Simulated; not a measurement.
`[F][GeH]1[CH2][O]1` + `O/C=C(\O)F` → `[OH][Ge]1([F])[CH2][O]1` + `C=C(O)F`  (formal exchange of groups at a Ge–H bond)

Program: an electronic-structure code. Geometries: PBE0-D4/def2-TZVP. ΔE: electronic, gas phase. CCSD(T)/CBS is the MP2 limit (def2-TZVPP, def2-QZVPP) plus CCSD(T) − MP2 in def2-TZVPP, frozen cores. Functionals use def2-TZVPP. HSE06 is defined as in plane-wave codes. For Ge outer-core shells are correlated without core-valence functions, which leaves a few kJ/mol of doubt a bond. Scalar relativity is left out up to krypton. One conformer a species, not always the lowest.

`[F][GeH]1[CH2][O]1`:

```xyz
7

F     2.121    0.658    0.303
Ge    0.401    0.631    0.469
C    -0.585   -0.513   -0.655
O    -0.232   -1.048    0.642
H     0.017    1.619    1.555
H    -1.653   -0.369   -0.819
H    -0.069   -0.978   -1.494
```

`O/C=C(\O)F`:

Cartesian coordinates in Å:
```
O 0.084 1.104 -0.937
C -0.648 0.299 -0.083
C -0.030 -0.754 0.438
O 1.250 -1.079 0.271
F -0.652 -1.639 1.190
H 0.077 2.006 -0.605
H -1.705 0.481 0.057
H 1.622 -0.419 -0.331
```

`[OH][Ge]1([F])[CH2][O]1`:

```xyz
8

O    -1.649    1.218   -0.402
Ge   -0.585    0.057    0.350
F    -1.358   -0.330    1.828
C     0.978   -0.793   -0.240
O     1.152    0.491    0.458
H    -1.168    1.792   -1.007
H     1.363   -1.655    0.304
H     1.267   -0.780   -1.290
```

`C=C(O)F`:

```xyz
7

C    -0.280   -1.018   -0.138
C    -0.012    0.272   -0.065
O     0.825    0.858    0.793
F    -0.581    1.164   -0.884
H    -0.978   -1.379   -0.877
H     0.200   -1.703    0.543
H     0.826    1.807    0.628
```

(1) Is it downhill or uphill in electronic energy at CCSD(T)/CBS, and by how much? (Estimate.)

(2) What do these levels give: LDA (SPW92), revPBE-D4, r2SCANh-D4, HSE06-D4, BHLYP-D4, PBE-QIDH, PBE, PBE0, BHLYP, RPA@PBE/def2-TZVPP, MP2/def2-SVP, HF/def2-QZVPP? (Estimate.)

Largest T1 diagnostic among the species: 0.014.

Results:

(1) Computed: Downhill: ΔE = -113.5 kJ/mol.

(2) Computed: LDA (SPW92) -84.3, revPBE-D4 -98.7, r2SCANh-D4 -108.6, HSE06-D4 -101.1, BHLYP-D4 -110.7, PBE-QIDH -111.6, PBE -96.4, PBE0 -100.4, BHLYP -109.5, RPA@PBE/def2-TZVPP -110.1, MP2/def2-SVP -106.5, HF/def2-QZVPP -119.4 kJ/mol.

From PBE to PBE0 (25 % exact exchange), in def2-TZVPP and without D4, ΔE moves by −4.1 kJ/mol. At CCSD(T), def2-SVP lies +16.5 kJ/mol from the extrapolated value and def2-TZVPP −1.6 kJ/mol.

Wall times of runs on species here (7 to 8 atoms): revPBE-D4/def2-TZVPP single point (4 runs), 1.4 to 2.8 s each; BHLYP-D4/def2-TZVPP single point (4 runs), 1.9 to 4.3 s each; r2SCANh-D4/def2-TZVPP single point (4 runs), 3.2 to 6 s each; CCSD(T)/def2-SVP single point (4 runs), 1.6 to 12 s each; PBE0-D4/def2-TZVP relaxation (4 runs), 14 to 75 s each; PBE0-D4/def2-TZVP vibrational analysis (4 runs), 56 s to 3.7 min each. They ran on 2 to 4 threads of Arm Neoverse V1 or Arm Neoverse V2 (where recorded). Some hosts were shared, and the program was a development build.
